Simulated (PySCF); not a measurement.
Isomers of C5H6NOP, mass 127.019 u with the commonest isotopes. The calculation used wB97X-D/def2-SVPD in PySCF (dipole) on a GFN2-xTB geometry, gas phase. One conformer each, none proved a minimum here; rigid rotors.

Question: Order these by dipole moment, largest first.
A. `[CH3:1][O:2][c:3]1[cH:4][p:5][cH:6][cH:7][n:8]1` with C1–O2–C3–C4 180°
B. `[CH3:1][O:2][c:3]1[cH:4][n:5][cH:6][cH:7][p:8]1` with C1–O2–C3–C4 180°
C. `[CH3:1][O:2][c:3]1[cH:4][cH:5][p:6][cH:7][n:8]1` with C1–O2–C3–C4 180°

Answer: B (2.22 D), C (1.32 D), A (0.89 D).

Question: Order these by rotational constant C, largest first.
A. `[CH3:1][O:2][c:3]1[cH:4][n:5][cH:6][cH:7][p:8]1` with C1–O2–C3–C4 180°
B. `[CH3:1][O:2][c:3]1[cH:4][p:5][cH:6][cH:7][n:8]1` with C1–O2–C3–C4 180°
C. `[CH3:1][O:2][c:3]1[cH:4][cH:5][p:6][cH:7][n:8]1` with C1–O2–C3–C4 180°

Answer: A (1064 MHz), B (986.4 MHz), C (963.8 MHz).

Question: Order these by rotational constant A, largest first.
A. `[CH3:1][O:2][c:3]1[cH:4][p:5][cH:6][cH:7][n:8]1` with C1–O2–C3–C4 180°
B. `[CH3:1][O:2][c:3]1[cH:4][cH:5][p:6][cH:7][n:8]1` with C1–O2–C3–C4 180°
C. `[CH3:1][O:2][c:3]1[cH:4][n:5][cH:6][cH:7][p:8]1` with C1–O2–C3–C4 180°

Answer: B (4645 MHz), A (4153 MHz), C (3580 MHz).

```
    SMILES  point group  Ia (u·Å²)  Ib (u·Å²)  Ic (u·Å²)      κ  μa (D)  μb (D)  μc (D)
COc1ccpcn1           Cs     108.80     418.74     524.36  -0.87    1.19    0.57    0.00
COc1cnccp1           Cs     141.18     336.96     474.94  -0.65    1.54    1.61    0.00
COc1cpccn1           Cs     121.69     393.84     512.36  -0.81    0.43    0.79    0.00
```

Cost: 3 timed runs behind this (TDDFT wB97X-D/def2-SVPD; inputs of 14 atoms) took 39 s to 1.9 min of wall time each, on one thread of Arm Neoverse V1 (where recorded). Some hosts were shared with other jobs.
